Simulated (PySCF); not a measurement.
Species: C7H7 (charge +1).
Atom-mapped SMILES: `[cH:1]1[cH:2][cH:3][cH:4][cH+:5][cH:6][cH:7]1` (hydrogens: H8 on C1; H9 on C2; H10 on C3; H11 on C4; H12 on C5; H13 on C6; H14 on C7)

Cartesian coordinates in Å at the PBE0-D3(BJ)/def2-SVP level; atoms count from 1:
```xyz
14
C7H7 angstrom
C     -1.3484    0.8767   -0.0670
C     -1.5250   -0.5087   -0.0471
C     -0.5526   -1.5100    0.0044
C      0.8367   -1.3734    0.0497
C      1.5968   -0.2015    0.0536
C      1.1552    1.1229    0.0135
C     -0.1554    1.6028   -0.0399
H     -2.2658    1.4719   -0.1093
H     -2.5626   -0.8554   -0.0760
H     -0.9290   -2.5376    0.0107
H      1.4048   -2.3081    0.0868
H      2.6818   -0.3393    0.0933
H      1.9399    1.8857    0.0258
H     -0.2617    2.6917   -0.0639
```

Level: CAM-B3LYP/def2-SVPD in PySCF, non-relativistic, on one gas-phase PBE0-D3(BJ)/def2-SVP geometry that isn't relaxed in the solvent. The solvent is an IEF-PCM continuum (van der Waals radii × 1.2), and excitations are vertical TDDFT with non-equilibrium linear response and a frozen core. Specific hydrogen bonds and non-electrostatic terms are outside this model.

```
run  E − E(gas) (kJ/mol)  HOMO (eV)  HOMO–LUMO gap (eV)  lowest singlet (eV)  static polarisability (au)
gas                 0.00     -14.96                8.28                 4.95                        74.6
  P              -221.43     -10.58                8.28                 4.92                       107.9
  Q              -177.12     -11.45                8.28                 4.92                        96.7
```

Question: The runs were made in chloroform and water. Which run belongs to which solvent?

Answer: P = water, Q = chloroform. The dielectric constants are 4.711 (chloroform), 78.36 (water), and the energy falls further as ε rises. The optical constants n² used for the excitations are 2.09, 1.78 in the same order. In this model the ground state sees the solvent through ε alone.

Question: How constant is the ratio of the lowering to 1 − 1/ε?

Answer: 
| solvent | 1 − 1/ε | E − E(gas) (kJ/mol) | ratio (kJ/mol) | polarisation term (kJ/mol) |
| --- | --- | --- | --- | --- |
| chloroform | 0.788 | -177.12 | -224.8 | -177.33 |
| water | 0.987 | -221.43 | -224.3 | -221.79 |

The ratio changes by -0.2 % in size from chloroform to water. The polarisation term is half the interaction of the solute with the induced surface charges.

The run took 19 s of wall time on an AMD EPYC 7B13 with one thread, no GPU (shared host), and the process peaked at 0.96 GiB of memory. This is the whole response run at CAM-B3LYP/def2-SVPD in water, SCF included.
